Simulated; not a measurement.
`CS[SiH](F)S` + H₂O → `CS[SiH](O)S` + H–F  (formal hydrolysis of the Si–F bond)

Computed with an electronic-structure code on PBE0-D4/def2-TZVP structures; ΔE is electronic, products minus reactants. CCSD(T)/CBS is the MP2 limit (def2-TZVPP, def2-QZVPP) plus CCSD(T) − MP2 in def2-TZVPP, frozen cores. This one scheme is used for every species. Functionals use def2-TZVPP. B3LYP here is the variant with VWN-RPA as its local correlation; programs differ in this. Each species was taken in one conformer, which may not be the lowest.

| level | ΔE (kcal/mol) | difference from CCSD(T)/CBS |
| --- | --- | --- |
| PBE-D4 | 8.9 | -0.2 |
| B3LYP-D4 | 9.6 | 0.5 |
| ωB97M-V | 9.5 | 0.4 |
| r2SCAN | 9.7 | 0.6 |
| PBE0 | 9.0 | -0.1 |
| SCS-MP2/def2-TZVPP | 8.8 | -0.3 |
| CCSD(T)/def2-TZVPP | 8.7 | -0.4 |
| HF/def2-QZVPP | 10.8 | 1.7 |
| SCS-MP2/def2-QZVPP | 9.1 | 0.0 |
| MP2/CBS(def2) | 8.5 | -0.6 |
| CCSD(T)/CBS | 9.1 | 0 |

Largest T1 diagnostic among the species: 0.011.

In def2-TZVPP, CCSD(T) changes the Hartree–Fock value by −1.7 kcal/mol (the triples alone add −0.3 kcal/mol) and MP2 changes it by −2.3 kcal/mol.

CCSD(T)/CBS has its own doubt, a few kJ/mol and more with outer-core shells, so smaller differences from it don't rank the levels.

Wall-clock times of runs on species here (2 to 11 atoms): B97M-V/def2-TZVPP single point (3 runs), 0.45 to 11 s each; CCSD(T)/def2-TZVPP single point (4 runs), 0.25 s to 3.3 min each. They ran on 2 to 4 threads of Arm Neoverse V1 or Arm Neoverse V2 (where recorded). Some hosts were shared, so the times are rough. The program was a development build.
